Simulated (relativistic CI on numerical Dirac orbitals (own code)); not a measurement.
Ts⁸²⁺: computed level list

Method of calculation: Dirac-Coulomb-Breit CI, separate exchange-only KLI orbitals for each configuration, model QED, unscaled Slater integrals (own radial code, finite nucleus).

CI space (outside the closed core [Ar] 3d10): 4s2 4p5, 4s2 4p4 4d, 4s 4p6, 4s2 4p4 4f, 4s 4p5 4d, 4s 4p5 4f, 4s2 4p3 4d 4f, 4s 4p4 4d2, 4p6 4d, 4s2 4p4 5s, 4p6 4f, 4s 4p4 4f2, 4s2 4p3 4f 5s, 4s2 4p4 5p, 4p5 4d 4f, 4s 4p4 4d 5s, 4s2 4p4 5d, 4p6 5s, 4s 4p5 5s, 4s2 4p4 5f, 4s2 4p4 5g, 4s 4p5 5p, 4s2 4p4 6s, 4p5 4f 5s, 4s 4p5 5d, 4s2 4p4 6p, 4s 4p4 5s2, 4s2 4p3 4d2, 4s2 4p2 4d3, 4s2 4p2 4d2 4f, 4s 4p3 4d3, 4s 4p3 4d2 4f, 4s2 4p2 4d2 5s, 4p5 4d2, 4p4 4d3, 4p4 4d2 4f, 4p4 4d2 5s, 4s2 4p3 5s2, 4s2 4p2 4d 5s2, 4s2 4p2 4f 5s2, 4s 4p3 4d 5s2, 4s 4p3 4f 5s2, 4p5 4d 5s, 4p4 4d 4f 5s, 4p4 4d 5s2. Double excitations out of closed p, d and f shells are left out; levels of such configurations are missing from the list, as are those of other unlisted configurations, and high levels can miss mixing partners. These lack a partner that the ground configuration has and come out too high: 4s2 4p4 5p, 4s2 4p4 5d, 4s 4p5 5s, 4s2 4p4 5f, 4s2 4p4 5g.

The lowest level is 4s2 4p5 2P°_3/2, with 100 % of that term; Hund's rules for 4s2 4p5 give 2P° with J = 3/2, in agreement.

| No. | Configuration | Term | J | E (10³ cm⁻¹) | % | Next component (%) | Lifetime (s) |
| --- | --- | --- | --- | --- | --- | --- | --- |
| 1 | 4s2 4p5 | 2P° | 3/2 | 0.0 | 100 |  |  |
| 2 | 4s2 4p4 4d | 2D | 3/2 | 2534.1 | 34 | 33 4D | 6.12e-11 |
| 3 | 4s2 4p4 4d | 4D | 5/2 | 2592.6 | 32 | 28 2F | 2.07e-11 |
| 4 | 4s2 4p4 4d | 4P | 1/2 | 2595.6 | 53 | 24 2P | 6.55e-12 |
| 5 | 4s2 4p4 4d | 2F | 7/2 | 2604.9 | 38 | 30 2G | 6.73e-03 |
| 6 | 4s2 4p4 4d | 2D | 3/2 | 2743.8 | 66 | 18 4F | 3.88e-11 |
| 7 | 4s2 4p4 4d | 2F | 7/2 | 4210.9 | 50 | 40 4D | 2.13e-08 |
| 8 | 4s2 4p4 4d | 4F | 9/2 | 4223.3 | 67 | 33 2G | 2.20e-08 |
| 9 | 4s2 4p4 4d | 2P | 1/2 | 4303.0 | 64 | 21 2S | 7.70e-13 |
| 10 | 4s2 4p4 4d | 2D | 5/2 | 4427.5 | 57 | 20 4P | 5.77e-10 |
| 11 | 4s2 4p4 4d | 2P | 3/2 | 4516.7 | 45 | 33 2D | 2.28e-13 |
| 12 | 4s2 4p4 4d | 2D | 5/2 | 4569.4 | 64 | 18 4D | 1.57e-13 |
| 13 | 4s2 4p3 4d2 | 4F° | 3/2 | 5169.5 | 27 | 25 2D° | 1.04e-11 |
| 14 | 4s2 4p3 4d2 | 2F° | 5/2 | 5229.3 | 24 | 22 4F° | 6.96e-12 |
| 15 | 4s2 4p3 4d2 | 4D° | 1/2 | 5230.5 | 48 | 28 2P° | 4.14e-12 |
| 16 | 4s2 4p3 4d2 | 2G° | 7/2 | 5236.8 | 27 | 22 2F° | 1.52e-11 |
| 17 | 4s2 4p3 4d2 | 2P° | 3/2 | 5390.6 | 24 | 20 2D° | 8.15e-12 |
| 18 | 4s2 4p3 4d2 | 4G° | 9/2 | 6828.5 | 32 | 18 2G° | 1.89e-11 |
| 19 | 4s2 4p3 4d2 | 2F° | 7/2 | 6854.7 | 22 | 19 4F° | 4.08e-12 |
| 20 | 4s2 4p3 4d2 | 4D° | 5/2 | 6925.1 | 26 | 20 4P° | 4.86e-12 |
| 21 | 4s2 4p3 4d2 | 2F° | 5/2 | 6932.5 | 23 | 15 4D° | 1.02e-12 |
| 22 | 4s2 4p3 4d2 | 4D° | 3/2 | 6942.4 | 32 | 18 2D° | 6.88e-13 |
| 23 | 4s2 4p3 4d2 | 4P° | 1/2 | 6944.0 | 38 | 21 2S° | 6.04e-13 |
| 24 | 4s2 4p3 4d2 | 2H° | 11/2 | 6948.0 | 43 | 30 4G° | 6.36e-11 |
| 25 | 4s2 4p3 4d2 | 2F° | 7/2 | 6964.6 | 27 | 26 2G° | 1.72e-12 |
| 26 | 4s2 4p3 4d2 | 2G° | 9/2 | 6989.3 | 23 | 16 4s2 4p4 4f 2G° | 1.46e-12 |
| 27 | 4s2 4p3 4d2 | 2G° | 7/2 | 7057.6 | 18 | 17 2F° | 3.14e-13 |
| 28 | 4s2 4p3 4d2 | 2F° | 5/2 | 7087.7 | 26 | 21 2D° | 3.48e-13 |
| 29 | 4s2 4p3 4d2 | 2P° | 3/2 | 7126.3 | 19 | 18 4P° | 2.11e-13 |
| 30 | 4s2 4p3 4d2 | 2F° | 5/2 | 7136.8 | 23 | 20 2D° | 4.02e-13 |

Energies count from the lowest computed level; ° marks odd parity; lifetimes are radiative, by E1, M1, E2, M2, E3 decay to levels of this space only.

The mean weight of the leading LS term, summed over parents, in these 30 levels is 39 %, and that of the leading jj configuration (from the same eigenvectors) 95 %, so jj coupling describes them better and the LS labels are nominal.

At this charge energies of transitions that change n are usually good to better than 1 %, and those within a shell (Δn = 0) to a few per cent.

LS names give the leading component of a level, which can be under half, so a name can repeat, a term be missing and a line seem to break the LS rules.

Time and hardware: the run behind this needed 17 s of wall time on one thread of Arm Neoverse V2. The host was shared with other jobs.
